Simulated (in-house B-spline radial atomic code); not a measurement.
Ionising Es5+ with different functionals

Computed with a radial B-spline atomic code at the basis-set limit: four-component Dirac-Coulomb Hamiltonian, Fermi nucleus of rms radius 5.85048 fm, spin-restricted, spherical fractional occupations for the functionals, and exact exchange of hybrids averaged over the configuration. The ionisation energy is the difference of two self-consistent energies, [Rn] 5f8 → [Rn] 5f7, without Breit or QED terms; ε is the level of the shell that loses the electron (mean over j). The electron is taken from both j subshells in proportion to 2j + 1, so the result is a j average, not the step between ground levels.

```
   method                    rung  ΔSCF (eV)  -ε(5f) (eV)
    B3LYP           global hybrid          ?            ?
    HSE06  range-separated hybrid      76.38        69.63
  LC-wPBE  range-separated hybrid          ?            ?
CAM-B3LYP  range-separated hybrid      76.30        71.41
```

(1) What does B3LYP give?

(2) What does LC-wPBE give?

(3) Among the functionals, which spreads more, the ΔSCF values or the orbital energies?

(4) How do they compare with the NIST value?

Answers

(1) ΔSCF 76.41 eV, and -ε(5f) = 69.49 eV.

(2) ΔSCF 76.48 eV, and -ε(5f) = 72.65 eV.

(3) The orbital energies: ΔSCF values span about 0.17 eV and the orbital energies 3.16 eV; here energy differences depend much less on the functional than eigenvalues do.

(4) NIST lists 71 eV ± 2 (tabulated theory, ground level to ground level). Errors run from +5.30 to +5.48 eV. The correlated functionals all miss on the same side by more than they spread, so the cause is common to them (Breit-QED terms, spin polarisation, the choice among j levels, multiplet and fine-structure energies, or a listed next ion that isn't the cheapest removal here) and closeness doesn't rank the functionals.

Time and hardware: 4 timed runs behind this took 5 to 22 s of wall time each, on one thread (processor not recorded).
